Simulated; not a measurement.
Basis-set extrapolation for `BCC(B)O` (PBE0-D4/def2-TZVP geometry, frozen core). Multiplicity 1, RHF reference.

|  | def2-TZVPP | def2-QZVPP |
| --- | --- | --- |
| HF | -204.648396 | -204.658221 |
| MP2 correlation | -0.787816 | -0.841944 |
| CCSD(T) correlation | -0.869663 | not run |

Energies in hartree. Use E(X) = E(∞) + A·exp(−7.88·√X) for Hartree–Fock and E(X) = E(∞) + B·X^(−2.97) for correlation, with X = 3 and 4, and add CCSD(T) minus MP2 of the smaller set to the MP2 limit.

**Question.** What is the CCSD(T) energy at the basis-set limit?

**Answer.** HF limit: -204.658221 + (-0.009825) × 0.13774 = -204.65957. MP2 limit: -0.841944 + (-0.054128) × 0.74074 = -0.88204. Higher-order term: -0.869663 − (-0.787816) = -0.08185. Total: -205.62346 hartree, 2.87 eV below CCSD(T)/def2-TZVPP.

Wall times of runs on this molecule (13 atoms): PBE0-D4/def2-TZVPP single point, 2.1 s; CCSD(T)/def2-TZVPP single point, 2 min. They ran on 4 threads of Arm Neoverse V2. The hosts were shared, so the times are rough. The program was a development build.
